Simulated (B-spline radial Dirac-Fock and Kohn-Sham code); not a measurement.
**Core and valence levels of Pu⁹⁰⁺**

System: Pu⁹⁰⁺, configuration [He] 2s2; nuclear rms radius 5.8948 fm (A = 244).

The computed values come from a radial atomic solver: ΔSCF Dirac-Fock with Breit, self-energy and vacuum polarisation, finite nucleus, configuration average. Correlation and solid-state effects are left out. Energies are counted from the vacuum level.

All terms are in eV, carry their sign (relaxation lowers the binding energy) and add up to the binding energy; ⟨r⟩ is the mean radius of the orbital in the initial state.

```
subshell  −ε (Koopmans)  relaxation    Breit      QED  binding energy  ⟨r⟩ (bohr)
  K (1s)       135646.2       -7.44  -390.54  -280.80        134967.4       0.013
 L1 (2s)        34243.5       -0.45   -46.20   -51.22         34145.7       0.053
```

For the deepest level, K (1s), the Breit terms make up -0.289 % of the binding energy, QED -0.208 % and orbital relaxation -0.006 %.

Going to the tabulated ground configuration of the next ion removes an electron from L1 (2s), computed at 34145.7 eV. NIST lists 34100 ± 300 eV as the ionisation energy of this species (theoretical), -45.66 eV from the computed value, within the stated uncertainty.
